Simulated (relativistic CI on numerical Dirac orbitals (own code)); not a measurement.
Pa⁴⁺: resonant inelastic scattering at the M4,5 edge

Computed with this model: Dirac-Coulomb-Breit CI, orbitals from a KLI potential per configuration, model QED, Kramers-Heisenberg scattering through one core-hole configuration in a parametric crystal field, unscaled Slater integrals; configurations [Rn] 5f → [Ar] 3d9 4s2 4p6 4d10 4f14 5s2 5p6 5d10 5f2 6s2 6p6; 80 K; core-hole width 1.8 eV; summed over polarisations. Incident energies are the highest absorption maxima for each field (at most a few, so the weaker spin-orbit partner edge can be absent), on the computed scale of the free ion. Intensities are in per cent of the strongest line above 0.02 eV; levels within 1 cm⁻¹ are merged; final levels count from the ground level, the first row holds all elastic scattering, lines under 0.4 are left out and each table stops after 24 rows. The scale of the Slater integrals is a model choice and moves the terms in proportion.

Field parameters in Wybourne normalisation. The field is a parameter set, without covalency.

S is read from ⟨S²⟩ = S(S + 1).

C2v, B20 = -230, B22 = 600, B40 = 930, B42 = 1460, B44 = -580, B60 = -1900, B62 = 830, B64 = 360, B66 = 470 cm⁻¹:

```tsv
Final level (eV)	Degeneracy	S	3446.2 eV	3610.9 eV
0.000	2	0.50	1178.4	339.9
0.056	2	0.50	55.7	18.6
0.085	2	0.50	100.0	47.3
0.679	2	0.50	6.4	3.9
0.705	2	0.50	2.1	1.4
0.746	2	0.50	1.8	0.4
0.810	2	0.50	6.1	1.5
```

D3h, B20 = 200, B40 = -1960, B60 = -2460, B66 = 800 cm⁻¹:

| Final level (eV) | Degeneracy | S | 3446.2 eV | 3610.9 eV |
| --- | --- | --- | --- | --- |
| 0.000 | 2 | 0.50 | 1069.6 | 308.7 |
| 0.006 | 2 | 0.50 | 26.2 | 7.7 |
| 0.063 | 2 | 0.50 | 100.0 | 48.1 |
| 0.678 | 2 | 0.50 | 4.9 | 2.7 |
| 0.681 | 2 | 0.50 | 2.4 | 1.3 |
| 0.734 | 2 | 0.50 | 6.6 | 1.7 |
| 0.754 | 2 | 0.50 | 2.5 | 1.4 |

C2v, B20 = 700, B22 = 900, B40 = 2490, B42 = 1750, B44 = -1380, B60 = -1210, B62 = -410, B64 = 660, B66 = -1330 cm⁻¹:

```tsv
Final level (eV)	Degeneracy	S	3446.2 eV	3610.9 eV
0.000	2	0.50	1221.0	348.0
0.068	2	0.50	98.5	41.3
0.153	2	0.50	100.0	45.3
0.672	2	0.50	4.8	2.9
0.752	2	0.50	5.1	2.2
0.771	2	0.50	4.6	1.1
0.873	2	0.50	5.7	1.3
```

For the first field the strongest loss at the lowest incident energy is the level at 0.08 eV (S = 0.50, against 0.50 in the thermal ground state).
